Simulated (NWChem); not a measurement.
Molecule: C5H5N; SMILES C#CC1CCN=1

```xyz
11

C     -0.0176    -2.7015    -0.0059
C     -0.0718    -1.4896    -0.0019
C     -0.0631    -0.0644     0.0006
N     -1.0680     0.7484    -0.0001
C     -0.1485     1.9030     0.0001
C      1.0594     0.9380     0.0006
H      0.0130    -3.7760    -0.0104
H     -0.2644     2.5367    -0.8940
H     -0.2650     2.5365     0.8944
H      1.6964     0.9428     0.8983
H      1.6965     0.9420    -0.8971
```
Atoms are numbered in this order, from 1.

All runs: NWChem. Pople sets run with spherical d functions. Geometry: optimised at PBE0/def2-SVP. Level: M06-2X/6-31G* with COSMO at NWChem's default radii, gas-phase geometry; rows give the dielectric constant.

```json
[
 {"dielectric constant": "2.4", "electrostatic solvation energy (kcal/mol)": "-3.4", "dipole in solution (D)": "2.76"},
 {"dielectric constant": "7.6", "electrostatic solvation energy (kcal/mol)": "-5.4", "dipole in solution (D)": "3.01"},
 {"dielectric constant": "11.7", "electrostatic solvation energy (kcal/mol)": "-5.7", "dipole in solution (D)": "3.06"},
 {"dielectric constant": "20.7", "electrostatic solvation energy (kcal/mol)": "-6.0", "dipole in solution (D)": "3.09"},
 {"dielectric constant": "37.5", "electrostatic solvation energy (kcal/mol)": "-6.2", "dipole in solution (D)": "3.12"}
]
```
